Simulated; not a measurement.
All-electron atom: As+ in [Ar] 3d10 4s2 4p2.

Method: scalar-relativistic Kohn-Sham, XLYP, spin-polarised, spherical densities, point nucleus; open shells are filled with parallel spins first; computed with a radial shooting solver on a logarithmic mesh with Libxc functionals.

Energy parts (eV):
| part | energy |
|---|---|
| total | -61531.414 |
| kinetic | 62720.387 |
| electron-nucleus | -147991.312 |
| Hartree | 26028.736 |
| exchange-correlation | -2289.226 |

Orbitals (lengths in bohr, moments of r in powers of bohr; r(90%) holds 90 % of the orbital's charge):
orbital  occ.  eigenvalue (eV)  r(90%)     <r^2>       <r^4>
1s up       1        -11733.88  0.0813  0.002786  0.00001998
1s down     1        -11733.79  0.0813  0.002786  0.00001998
2s up       1        -1496.869   0.314   0.04848    0.004070
2s down     1        -1496.825   0.314   0.04848    0.004069
2p up       3        -1313.964   0.289   0.03845    0.002971
2p down     3        -1313.881   0.289   0.03845    0.002971
3s up       1        -199.6895   0.894    0.4128      0.2739
3s down     1        -199.5676   0.894    0.4126      0.2734
3p up       3        -143.1507   0.948    0.4481      0.3469
3p down     3        -143.0126   0.947    0.4475      0.3451
3d up       5         -50.2247    1.14    0.5841      0.8022
3d down     5         -50.0170    1.13    0.5771      0.7742
4s up       1         -23.8958    2.78     4.003       25.60
4s down     1         -22.3694    2.81     4.034       26.54
4p up       2         -13.8378    3.49     6.115       63.19
4p down     0         -12.3796    3.64     6.511       73.59

The highest occupied level is 4p up at -13.838 eV. Spin moment in Bohr magnetons: 2. The density falls to 0.001 e/bohr^3 at r = 3.95 bohr. Summed over all electrons, <r^2> = 29.92 bohr^2, which gives a Langevin (diamagnetic) susceptibility term of -23.7 x 10^-6 cm^3/mol.

The calculation behind this needed 0.23 s (wall time) on one thread (processor not recorded).
